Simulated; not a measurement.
Values are calculated unless marked as measured or tabulated.
The nuclear charge of the curium ion Cm+ is varied continuously with 95 electrons held in [Rn] 5f7 7s2. Code: a radial shooting solver on a logarithmic mesh with Libxc functionals. Model: Dirac Kohn-Sham, PBEsol, spin-unpolarised, spherical densities, finite nucleus; open shells are shared between the two j in proportion to 2j + 1; Fermi nuclear charge, rms radius 5.8153 fm. By the Hellmann-Feynman theorem dE/dZ = E(electron-nucleus)/Z, the electronic potential at the nucleus (averaged over a nucleus of fixed radius).

| Z | E (hartree) | E(electron-nucleus)/Z (hartree) | HOMO | e(HOMO) (eV) | <r> HOMO (bohr) |
|---|---|---|---|---|---|
| 95.5 | -30908.4535 | -842.413 | 7s1/2 | -7.023 | 3.725 |
| 95.75 | -31119.5602 | -846.442 | 7s1/2 | -8.736 | 3.589 |
| 96 | -31331.6757 | -850.485 | 7s1/2 | -10.544 | 3.468 |
| 96.25 | -31544.8037 | -854.541 | 7s1/2 | -12.440 | 3.359 |
| 96.5 | -31758.9477 | -858.613 | 7s1/2 | -14.418 | 3.261 |
| 96.75 | -31974.1115 | -862.701 | 7s1/2 | -16.476 | 3.172 |
| 97 | -32190.2993 | -866.804 | 7s1/2 | -18.608 | 3.090 |

The central difference of E at Z = 96 is -850.487 hartree, to compare with the third column; the second derivative is -16.2 hartree.

Run times: 7 timed runs behind this needed 0.21 to 0.22 s of wall time each (median 0.22 s), on one thread (processor not recorded).
